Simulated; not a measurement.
Program: an electronic-structure code. Geometries: PBE0-D4/def2-TZVP. ΔE: electronic, gas phase. CBS: MP2 limit from def2 TZ/QZ plus the TZ coupled-cluster correction, frozen cores. This one scheme is used for every species. DFT in def2-TZVPP. B3LYP here is the variant with VWN-RPA as its local correlation; programs differ in this. HSE06 is defined as in plane-wave codes. One conformer a species, not always the lowest.

Reaction (cleavage of the Si–Al bond): `B[NH][AlH][SiH](F)Cl` + H–F → `F[SiH](F)Cl` + `B[NH][AlH2]`

| level | ΔE (kJ/mol) | difference from CCSD(T)/CBS |
| --- | --- | --- |
| LDA (SPW92) | -142.0 | 13.6 |
| revPBE-D4 | -132.7 | 22.9 |
| BLYP-D4 | -150.6 | 5.0 |
| r2SCAN-D4 | -159.8 | -4.2 |
| B97M-V | -178.1 | -22.5 |
| PBE0-D4 | -139.9 | 15.7 |
| B3LYP-D4 | -155.3 | 0.3 |
| r2SCANh-D4 | -159.9 | -4.3 |
| r2SCAN0-D4 | -160.0 | -4.4 |
| HSE06-D4 | -139.6 | 16.0 |
| BHLYP-D4 | -163.9 | -8.3 |
| CAM-B3LYP-D4 | -165.8 | -10.2 |
| ωB97X-V | -158.1 | -2.5 |
| ωB97M-V | -164.5 | -8.9 |
| B2PLYP | -167.2 | -11.6 |
| PBE-QIDH | -155.9 | -0.3 |
| PBE | -139.9 | 15.7 |
| revPBE | -140.3 | 15.3 |
| BLYP | -162.0 | -6.4 |
| r2SCAN | -162.0 | -6.4 |
| PBE0 | -146.2 | 9.4 |
| B3LYP | -165.6 | -10.0 |
| r2SCANh | -162.3 | -6.7 |
| r2SCAN0 | -162.7 | -7.1 |
| HSE06 | -145.8 | 9.8 |
| BHLYP | -174.9 | -19.3 |
| LC-ωPBE | -156.1 | -0.5 |
| RPA@PBE/def2-TZVPP | -158.1 | -2.5 |
| MP2/def2-SVP | -163.9 | -8.3 |
| CCSD/def2-SVP | -158.3 | -2.7 |
| CCSD(T)/def2-SVP | -156.2 | -0.6 |
| HF/def2-TZVPP | -187.7 | -32.1 |
| MP2/def2-TZVPP | -164.0 | -8.4 |
| SCS-MP2/def2-TZVPP | -168.4 | -12.8 |
| CCSD/def2-TZVPP | -162.5 | -6.9 |
| CCSD(T)/def2-TZVPP | -158.5 | -2.9 |
| HF/def2-QZVPP | -190.8 | -35.2 |
| HF/CBS(def2) | -191.2 | -35.6 |
| MP2/CBS(def2) | -161.2 | -5.6 |
| CCSD/CBS(def2) | -159.6 | -4.0 |
| CCSD(T)/CBS | -155.6 | 0 |

(1) What do rigid-rotor, harmonic-oscillator terms from PBE0-D4/def2-TZVP frequencies (298.15 K, 1 bar) make of the CCSD(T)/CBS value? (Best estimate.)

Largest T1 diagnostic among the species: 0.012.

Answers

(1) The program gave: ΔZPE = -1.5 kJ/mol, ΔH = -162.4 kJ/mol, ΔS = 7 J/(mol·K), ΔG = -164.5 kJ/mol. Modes under 50 cm⁻¹ make the entropy rough.

From BLYP to BHLYP (50 % exact exchange), in def2-TZVPP and without D4, ΔE moves by −12.9 kJ/mol. In def2-TZVPP, CCSD(T) changes the Hartree–Fock value by +29.2 kJ/mol (the triples alone add +4.0 kJ/mol) and MP2 by +23.7 kJ/mol. The D4 term adds +10.3 kJ/mol with B3LYP and +6.3 kJ/mol with PBE0; it sums over pairs of atoms, weighted by their polarisabilities, and B3LYP, whose exchange is more repulsive, gets the larger term.

CCSD(T)/CBS has its own doubt, a few kJ/mol and more with outer-core shells, so smaller differences from it don't rank the levels.

Wall times of runs on species here (2 to 11 atoms): CCSD(T)/def2-QZVPP single point, 0.75 s on 2 threads; PBE-D4/def2-TZVPP single point (4 runs), 0.2 to 4.8 s each on 2 to 4 threads; B3LYP-D4/def2-TZVPP single point (4 runs), 0.25 to 11 s each on 2 to 4 threads; r2SCAN0-D4/def2-TZVPP single point (4 runs), 0.45 to 11 s each on 2 to 4 threads; wB97M-V/def2-TZVPP single point (4 runs), 0.55 to 23 s each on 2 to 4 threads; PBE0-D4/def2-TZVP vibrational analysis (4 runs), 1.2 s to 4.1 min each on 2 to 4 threads. They ran on Arm Neoverse V1 or Arm Neoverse V2 (where recorded). Some hosts were shared with other jobs. The program was a development build.
